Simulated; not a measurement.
An input meant for B(NH2tBu)Cl3 (C4H11BCl3N) (charge 0, singlet; atoms displaced at random, 0.15 Å in each coordinate).

```yaml
crystal:
  periodic: [false, false, false]
  atoms:
    - {symbol: B, position_ang: [1.379531, 0.052916, -2.186018]}
    - {symbol: N, position_ang: [0.885688, -0.121344, -0.296852]}
    - {symbol: C, position_ang: [-0.194596, -0.051814, 0.396836]}
    - {symbol: C, position_ang: [0.007873, -0.058253, 1.907779]}
    - {symbol: C, position_ang: [-1.003713, 1.103779, -0.232106]}
    - {symbol: C, position_ang: [-1.057254, -1.057696, 0.225791]}
    - {symbol: H, position_ang: [1.254218, -0.857415, 0.096715]}
    - {symbol: H, position_ang: [1.820421, 0.681728, -0.071316]}
    - {symbol: H, position_ang: [0.623448, -0.715564, 2.251118]}
    - {symbol: H, position_ang: [-0.639886, 0.091995, 2.422448]}
    - {symbol: H, position_ang: [0.707972, 0.843092, 2.156604]}
    - {symbol: H, position_ang: [-0.222252, 2.401318, 0.300716]}
    - {symbol: H, position_ang: [-1.062976, 1.244870, -0.958124]}
    - {symbol: H, position_ang: [-1.793346, 1.357951, 1.069289]}
    - {symbol: H, position_ang: [-1.467607, -1.313431, -0.831276]}
    - {symbol: H, position_ang: [-0.606284, -2.124150, 0.242106]}
    - {symbol: H, position_ang: [-1.866794, -0.924942, 0.812155]}
    - {symbol: Cl, position_ang: [3.297862, 0.105297, -2.121607]}
    - {symbol: Cl, position_ang: [0.355344, 1.474664, -2.531117]}
    - {symbol: Cl, position_ang: [0.362922, -1.456841, -2.896233]}
basis:
  gaussian: {orbitals: cc-pVDZ}
total_charge: 4
hamiltonian: {xc: {name: B3LYP5}}
scf: {omitted_lower_state_checks: [starts]}
output: {forces: true}
```

```sh
$ dft run in.yaml --threads 2 --pin off --events-out ev --progress --plain --max-ram 22528MiB --backend cuda --devices 0, --max-vram 18GiB
```

Shortened log:

```
Functional definition: B3LYP5
1852 factors; integrals over basis functions are off by at most 1.0e-3 eV
mean field evaluation 1: about -43846.2166 eV, gradient 1.9e2 eV
mean field evaluation 2: about -40687.2106 eV, gradient 6.9e2 eV
mean field evaluation 4: about -43930.9028 eV, gradient 1.0e2 eV
mean field evaluation 8: about -43970.3264 eV, gradient 2.8e1 eV
mean field evaluation 16: about -43974.1845 eV, gradient 1.3e0 eV
mean field evaluation 32: about -43974.1920 eV, gradient 6.5e-3 eV
mean field -43974.19200536 eV, -1616.0217494190 hartree, gradient 2.4e-5 eV, S^2 0.000000; 0 other end points of the search recorded, 0 dependent functions left out
reference -43974.19230514 eV, -1616.0217604357 hartree; 47, 47 occupied and 146, 146 virtual orbitals, 1852 factors
Total energy: -43974.19230514 eV, -1616.0217604357 hartree
Atom 0 at     1.379531     0.052916    -2.186018 Å, force    -0.092671    -1.545238     0.475948 eV/Å
Atom 1 at     0.885688    -0.121344    -0.296852 Å, force    10.052155     5.749090    -4.921823 eV/Å
Atom 2 at    -0.194596    -0.051814     0.396836 Å, force    -3.997998     7.612917    -0.199678 eV/Å
Atom 3 at     0.007873    -0.058253     1.907779 Å, force    12.658509     3.224251   -10.826441 eV/Å
Atom 4 at    -1.003713     1.103779    -0.232106 Å, force     3.536543    -4.816707    43.901924 eV/Å
Atom 5 at    -1.057254    -1.057696     0.225791 Å, force    -2.104900    -5.732963    -2.057323 eV/Å
Atom 6 at     1.254218    -0.857415     0.096715 Å, force     4.552592    -6.400242     1.773750 eV/Å
Atom 7 at     1.820421     0.681728    -0.071316 Å, force    -3.397638    -2.229788    -0.126568 eV/Å
Atom 8 at     0.623448    -0.715564     2.251118 Å, force     3.931714    -5.676081     2.253031 eV/Å
Atom 9 at    -0.639886     0.091995     2.422448 Å, force   -15.674150     2.765491    11.407309 eV/Å
Atom 10 at     0.707972     0.843092     2.156604 Å, force    -0.377486     0.149686    -0.655014 eV/Å
Atom 11 at    -0.222252     2.401318     0.300716 Å, force    -1.670277    -1.299165    -0.265298 eV/Å
Atom 12 at    -1.062976     1.244870    -0.958124 Å, force    -4.847639     6.624844   -36.765536 eV/Å
Atom 13 at    -1.793346     1.357951     1.069289 Å, force     0.788383     0.914486    -3.420020 eV/Å
Atom 14 at    -1.467607    -1.313431    -0.831276 Å, force    -0.022759    -0.221780    -0.304799 eV/Å
Atom 15 at    -0.606284    -2.124150     0.242106 Å, force    -0.519515    -0.292488     0.074457 eV/Å
Atom 16 at    -1.866794    -0.924942     0.812155 Å, force    -3.456884    -0.450784     2.275344 eV/Å
Atom 17 at     3.297862     0.105297    -2.121607 Å, force    -1.874690    -0.105645    -0.710905 eV/Å
Atom 18 at     0.355344     1.474664    -2.531117 Å, force     1.113105     0.641608    -1.733676 eV/Å
Atom 19 at     0.362922    -1.456841    -2.896233 Å, force     1.403605     1.088507    -0.174682 eV/Å
Dipole moment:    -0.992443     0.365510     2.153316 e Å
Checks for a lower state left out: starts
```

In this input the charge is far from what the species holds (4 typed, 0 meant). The run converged. The result belongs to that input, not to the species as meant.

Timing: the run behind this (20 atoms in its input) took 8 s of wall time on one NVIDIA H100 GPU, with 2 threads of AMD EPYC 7R13. The host and GPU were shared, and the program was a development build.
